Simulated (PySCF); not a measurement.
silicon dioxide molecule (O₂Si), SMILES O=[Si]=O. Heavy atoms are numbered as in [O:1]=[Si:2]=[O:3].

The structure is a stationary point at ωB97X-D3(BJ)/def2-TZVP.

Level of theory: PBE/def2-TZVPD in PySCF.

ESP charges are fitted to the potential on shells at 1.4 to 2.0 van der Waals radii. Atomic charges (e), one atom of each kind:

```csv
atom,meta-Löwdin,IAO,ESP fit
O1,___,-0.74,-0.50
Si2,___,1.49,1.01
```

**Question.** What belongs in the gaps? (Estimate from the structure and the level; the computed values follow.)

**Answer.** 
- O1, meta-Löwdin: -0.70
- Si2, meta-Löwdin: 1.40
